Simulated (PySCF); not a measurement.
Geometries of 3 isomers of C4H5BCl2, from PySCF, PBE0-D3(BJ)/def2-SVP geometry optimisation, gas phase. One conformer each, no zero-point energy, no frequencies.

Question: Which isomer lies lowest at this level?
A.
```xyz
12
angstrom
C     -1.599    0.191    0.897
C     -0.377   -0.618    0.872
C      0.333   -1.651    0.581
C      1.097   -0.533    1.287
B      2.054    0.386    0.503
Cl     3.422    1.155    1.290
Cl     1.789    0.715   -1.206
H     -2.440   -0.337    0.425
H     -1.873    0.447    1.933
H     -1.430    1.140    0.362
H      0.472   -2.634    0.144
H      1.330   -0.670    2.356
```
B.
```xyz
12
angstrom
C      2.252    0.096   -0.073
C      1.171   -0.596    0.174
C      0.082   -1.282    0.419
C     -1.269   -1.015   -0.197
B     -2.231   -0.276    0.803
Cl    -3.805   -0.925    1.223
Cl    -1.752    1.246    1.523
H      2.492    0.992    0.510
H      2.952   -0.196   -0.865
H      0.140   -2.094    1.155
H     -1.726   -1.953   -0.547
H     -1.150   -0.355   -1.074
```
C.
```xyz
12
angstrom
C     -2.055    0.238    0.168
C     -0.990   -0.832    0.401
C      0.371   -0.359    0.221
C      1.509    0.057    0.068
B      2.915    0.560   -0.118
Cl     3.228    2.265   -0.373
Cl     4.271   -0.552   -0.086
H     -1.925    1.080    0.863
H     -1.998    0.634   -0.856
H     -3.060   -0.183    0.320
H     -1.149   -1.691   -0.275
H     -1.074   -1.243    1.422
```

Answer: C. That is `CCC#CB(Cl)Cl`, 8.2 kcal/mol below the next.

| SMILES | atoms numbered as above | E (Eh) | relative (kcal/mol) | relative (kJ/mol) | dipole (D) |
| --- | --- | --- | --- | --- | --- |
| CCC#CB(Cl)Cl | [CH3:1][CH2:2][C:3]#[C:4][B:5]([Cl:6])[Cl:7] | -1099.79329 | 0.0 | 0.0 | 3.10 |
| C=C=CCB(Cl)Cl | [CH2:1]=[C:2]=[CH:3][CH2:4][B:5]([Cl:6])[Cl:7] | -1099.78021 | 8.2 | 34.3 | 1.09 |
| CC1=C[C@H]1B(Cl)Cl | [CH3:1][C:2]1=[CH:3][C@H:4]1[B:5]([Cl:6])[Cl:7] | -1099.76804 | 15.8 | 66.3 | 2.56 |

As drawn, the lowest has a C≡C bond, which the highest lacks; the highest has a three-membered ring and a C=C bond outside aromatic rings, which the lowest lacks.

Timing: 3 timed runs behind this (PBE0-D3(BJ)/def2-SVP geometry optimisation; inputs of 12 atoms) took 40 s to 2.4 min of wall time each, on one thread of Arm Neoverse N1 or Arm Neoverse V1. The hosts were shared with other jobs.
